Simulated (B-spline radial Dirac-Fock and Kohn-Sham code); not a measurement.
# 3p3/2 emission of Rn

System: atomic radon, configuration [Xe] 4f14 5d10 6s2 6p6.

Level of theory: a relativistic independent-particle model: LDA orbitals of the hole state, radiative multipoles to third order, Auger rates from the Coulomb interaction with a continuum orbital, Dirac-Fock energies; an atomic code on a B-spline grid.

```
 line  multipole  energy (eV)  rate (s⁻¹)  share (%)
M3-M4         E1        522.2    2.14e+11      0.156
M3-M5         E1        650.1    3.92e+12       2.86
M3-N1         E1       2438.2    2.08e+13       15.2
M3-N2         E2       2581.9    6.37e+10     0.0464
M3-N3         E2       2739.2    5.35e+10     0.0390
M3-N4         E1       2971.8    1.03e+13       7.53
M3-N5         E1       3001.1    7.90e+13       57.6
M3-N6         E2       3306.8    1.59e+11      0.116
M3-N7         E2       3313.6    9.42e+11      0.687
M3-O1         E1       3320.9    4.90e+12       3.57
M3-O4         E1       3487.7    1.83e+12       1.34
M3-O5         E1       3492.1    1.41e+13       10.3
M3-P1         E1       3515.2    8.38e+11      0.611
```

The listed lines hold 100.0 % of the radiative rate. The radiative width is 0.0903 eV in the length form and 0.0897 eV in the velocity form; the two differ because the transition energies are not eigenvalue differences of the potential that gave the orbitals.

Values without a named source are computed, but for edge energies of neutral atoms, which are taken from tables.
